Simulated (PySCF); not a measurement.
Compound: 2,3,4-trimethyl-2-pentene, C8H16.
Atom-mapped SMILES: `[CH3:1][C:2]([CH3:3])=[C:4]([CH3:5])[CH:6]([CH3:7])[CH3:8]` (hydrogens: H9, H10, H11 on C1; H12, H13, H14 on C3; H15, H16, H17 on C5; H18 on C6; H19, H20, H21 on C7; H22, H23, H24 on C8)

The same species was optimised twice, with GFN2-xTB and with PBE0-D3(BJ)/def2-SVP (PySCF), and the same property calculations (PySCF, gas phase) were run on both structures.

```
     coordinate  GFN2-xTB  PBE0-D3(BJ)/def2-SVP  change
      C2=C4 (Å)     1.334                 1.352  +0.018
      C4–C6 (Å)     1.513                 1.520  +0.007
      C1–C2 (Å)     1.506                 1.504  -0.002
      C6–C7 (Å)     1.532                 1.530  -0.002
      C6–C8 (Å)     1.531                 1.529  -0.002
      C2–C3 (Å)     1.505                 1.504  -0.001
      C4–C5 (Å)     1.505                 1.506  +0.001
   C1–C2–C3 (°)     114.5                 111.8    -2.7
   C1–C2–C4 (°)     121.5                 123.7    +2.2
   C5–C4–C6 (°)     116.5                 114.3    -2.2
   C2–C4–C5 (°)     120.7                 122.7    +2.0
   C4–C6–C7 (°)     110.6                 111.3    +0.7
   C4–C6–C8 (°)     111.7                 112.3    +0.6
   C3–C2–C4 (°)     124.0                 124.5    +0.5
   C7–C6–C8 (°)     110.9                 111.1    +0.2
C2–C4–C6–C7 (°)       104                   103      -1
```

Rotational constants: A = 2790, B = 1384, C = 1156 MHz (GFN2-xTB) against A = 2791, B = 1353, C = 1135 MHz (PBE0-D3(BJ)/def2-SVP). Point groups within 0.08 Å: C1 and C1.

On the GFN2-xTB structure: HOMO (eV) -6.22 [PBE0/pcSseg-1]; LUMO (eV) 0.89 [PBE0/pcSseg-1]; dipole (D) 0.13 [PBE0/pcSseg-1]; GIAO shielding of C1 (ppm) 162.7 [PBE0/pcSseg-1]; GIAO shielding of C2 (ppm) 56.5 [PBE0/pcSseg-1]; GIAO shielding of C3 (ppm) 164.2 [PBE0/pcSseg-1]; GIAO shielding of C4 (ppm) 44.5 [PBE0/pcSseg-1]; GIAO shielding of C5 (ppm) 172.1 [PBE0/pcSseg-1]; GIAO shielding of C6 (ppm) 152.0 [PBE0/pcSseg-1]; GIAO shielding of C7/C8 (mean) (ppm) 165.2 [PBE0/pcSseg-1].

Problem. What do these properties become on the PBE0-D3(BJ)/def2-SVP structure?

Solution. 
```
                                    property          level  on GFN2-xTB  on PBE0-D3(BJ)/def2-SVP  change
                                   HOMO (eV)  PBE0/pcSseg-1        -6.22                    -6.32   -0.10
                                   LUMO (eV)  PBE0/pcSseg-1         0.89                     0.78   -0.11
                                  dipole (D)  PBE0/pcSseg-1         0.13                     0.13    0.00
energy, GFN2-xTB geometry as zero (kcal/mol)  PBE0/pcSseg-1          0.0                     -1.7    -1.7
                  GIAO shielding of C1 (ppm)  PBE0/pcSseg-1        162.7                    162.7     0.0
                  GIAO shielding of C2 (ppm)  PBE0/pcSseg-1         56.5                     53.5    -3.0
                  GIAO shielding of C3 (ppm)  PBE0/pcSseg-1        164.2                    163.9    -0.3
                  GIAO shielding of C4 (ppm)  PBE0/pcSseg-1         44.5                     43.9    -0.6
                  GIAO shielding of C5 (ppm)  PBE0/pcSseg-1        172.1                    170.8    -1.3
                  GIAO shielding of C6 (ppm)  PBE0/pcSseg-1        152.0                    152.0     0.0
        GIAO shielding of C7/C8 (mean) (ppm)  PBE0/pcSseg-1        165.2                    162.5    -2.7
```

The heavy atoms differ by 0.037 Å rms after alignment. Among the bonds compared C2=C4 changes most (+0.018 Å). Changes are differences of the printed values. Neither structure is proved a minimum here.

The values belong to the conformer `[CH3:1][C:2]([CH3:3])=[C:4]([CH3:5])[CH:6]([CH3:7])[CH3:8]`: C2–C4–C6–C7 103°.

Wall times with 24 atoms in the input: PBE0/pcSseg-1 NMR shielding (2 runs), 32 to 59 s each; PBE0-D3(BJ)/def2-SVP geometry optimisation, 4.4 min. They ran on one thread (processor not recorded). This isn't a like-for-like benchmark.
